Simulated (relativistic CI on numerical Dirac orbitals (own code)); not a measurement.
Radial Dirac CI calculation of Mt IV: levels, rates and radial parameters.

Command:

```sh
python run_levels.py task.json out
```

Input:

```
atom Mt  Z=109  charge=3  electrons=106
nucleus A=277  rms_radius_fm=6.0196
hamiltonian dirac-coulomb  breit=on  qed=on  c_scale=1
orbitals kli  potential=per-configuration
slater_scale 0.85
correlation p86
mixing on
configurations
  [Rn] 5f14 6d5 7s
  [Rn] 5f14 6d6
  [Rn] 5f14 6d4 7s2
  [Rn] 5f14 6d5 7p
  [Rn] 5f14 6d3 7s2 7p
  [Rn] 5f14 6d3 7s 7p2
  [Rn] 5f14 6d5 7d
  [Rn] 5f14 6d4 7s 7p
  [Rn] 5f14 6d4 6f 7s
  [Rn] 5f14 6d5 7f
  [Rn] 5f14 6d4 7p2
  [Rn] 5f14 6d5 8s
  [Rn] 5f14 6d3 7s2 7d
  [Rn] 5f14 6d3 6f 7s2
  [Rn] 5f14 6d4 7s 8s
  [Rn] 5f14 6d5 6f
  [Rn] 5f14 6d3 7s 7d2
  [Rn] 5f14 6d5 8p
  [Rn] 5f14 6d4 7s 7d
  [Rn] 5f14 6d3 6f2 7s
  [Rn] 5f14 6d4 7s 8p
  [Rn] 5f14 6d3 7s2 8s
  [Rn] 5f14 6d3 7s2 7f
  [Rn] 5f14 6d5 9s
  [Rn] 5f14 6d4 7p 7d
  [Rn] 5f14 5g 6d3 7s2
  [Rn] 5f14 6d5 8d
  [Rn] 5f14 6d4 7s 9s
  [Rn] 5f14 6d4 6f 7p
  [Rn] 5f14 6d4 7s 8d
  [Rn] 5f14 6d5 9p
  [Rn] 5f14 5g 6d5
  [Rn] 5f14 6d4 7s 7f
  [Rn] 5f14 6d3 7s 7p 7d
  [Rn] 5f14 6d4 7s 9p
  [Rn] 5f14 5g 6d4 7s
  [Rn] 5f14 6d4 7p 7f
  [Rn] 5f14 6d5 10s
  [Rn] 5f14 6d4 8s2
  [Rn] 5f14 5g 6d4 7p
end
```

Hardware: one thread of Neoverse-V2, on a shared host. Rates were computed among at most 60 levels.

How large is the problem, and how long does it take?

22996 determinants at the lowest M give 22996 levels; 402 SCF iterations in all; about 56 s of CPU and 1.8 GiB at the peak.
